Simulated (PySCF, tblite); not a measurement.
Isomers of C4H10FNSi2. Method: GFN2-xTB as coded in tblite; computed harmonic values from a numerical Hessian at the method's own geometry, unscaled. The method is semi-empirical: single wavenumbers can be off by several per cent or more. Modes of hydrogen on silicon can be 10 to 20 % off. One conformer each.

Electronic energies: PBE0/pcSseg-1 single points on the GFN2-xTB geometries (PySCF, gas phase).

| SMILES | electronic energy, lowest = 0 (kcal/mol) |
| --- | --- |
| N#CC[SiH2]C[C@H](F)[SiH3] | 18.5 |
| F[SiH2]N1C[SiH2]C12CC2 | 0.0 |
| F[SiH2]N(C[SiH3])C1C=C1 | 31.0 |

Problem. How do GFN2-xTB zero-point energies change the relative energies?

Solution. 
| SMILES | ZPE (kcal/mol) | of it from modes above 1550 cm⁻¹ | electronic (kcal/mol) | with ZPE, lowest = 0 (kcal/mol) | lowest mode (cm⁻¹) | rings |
| --- | --- | --- | --- | --- | --- | --- |
| F[SiH2]N1C[SiH2]C12CC2 | 80.3 | 39.1 | 0.0 | 0.0 | 41 | 2 |
| N#CC[SiH2]C[C@H](F)[SiH3] | 76.9 | 41.0 | 18.5 | 15.1 | 24 | 0 |
| F[SiH2]N(C[SiH3])C1C=C1 | 77.0 | 40.6 | 31.0 | 27.7 | 45 | 1 |

The zero-point energies span 3.4 kcal/mol, from `N#CC[SiH2]C[C@H](F)[SiH3]` to `F[SiH2]N1C[SiH2]C12CC2`. The order is unchanged.

Problem. And how do the electronic energies of GFN2-xTB itself compare?

Solution. `F[SiH2]N1C[SiH2]C12CC2` 0.0; `N#CC[SiH2]C[C@H](F)[SiH3]` 59.2; `F[SiH2]N(C[SiH3])C1C=C1` 33.6 kcal/mol, lowest = 0. Against the energies above, taken from the same isomer `F[SiH2]N1C[SiH2]C12CC2`, the largest difference is 40.7 kcal/mol.

Wall times with 18 atoms in the input: PBE0/pcSseg-1 NMR shielding in PySCF (3 runs), 36 to 62 s each. They ran on one thread of Arm Neoverse N1 or Arm Neoverse V1. Each time covers all that its run computed. The hosts were shared with other jobs.
